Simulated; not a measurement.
Molecule: 3,3-dichloroprop-2-enylsilane, C₃H₆Cl₂Si, net charge 0, singlet state. SMILES: C(=C(Cl)Cl)C[SiH3]
Coordinates optimised at B3LYP-D3(BJ)/def2-TZVP:
```
C
H 1 1.0909
H 1 1.0926 2 107.73
C 1 1.4897 2 111.34 3 120.74
C 4 1.3286 1 126.01 2 26.12
H 4 1.0833 5 116.28 1 -177.46
Cl 5 1.7334 4 122.58 6 0.80
Cl 5 1.7336 4 123.17 6 -179.14
Si 1 1.8968 2 108.18 3 -116.72
H 9 1.4791 1 109.66 2 -61.18
H 9 1.4819 10 109.12 1 119.94
H 9 1.4827 10 109.66 11 119.40
```

Property: vertical ionisation energy (to the doublet state of charge +1; each state is the SCF solution reached for its spin), in eV. Cores are frozen in the correlated levels unless marked. Open shells are spin-unrestricted. No spin-orbit coupling. Non-relativistic. 

| level | program | vertical ionisation energy (eV) |
|---|---|---|
| HF/aug-cc-pV(D+d)Z | unnamed code | 8.25 |
| HF/aug-cc-pV(T+d)Z | unnamed code | 8.22 |
| HF/aug-cc-pV(Q+d)Z | unnamed code | 8.21 |
| PBE/def2-TZVPD | unnamed code | 8.66 |
| r2SCAN/def2-TZVPD | unnamed code | 8.73 |
| BHLYP/def2-TZVPD | unnamed code | 8.93 |
| CAM-B3LYP/def2-TZVPD | unnamed code | 9.03 |
| RI-MP2/aug-cc-pV(Q+d)Z | unnamed code | 9.45 |
| CCSD(T)/aug-cc-pV(D+d)Z | unnamed code | 9.07 |
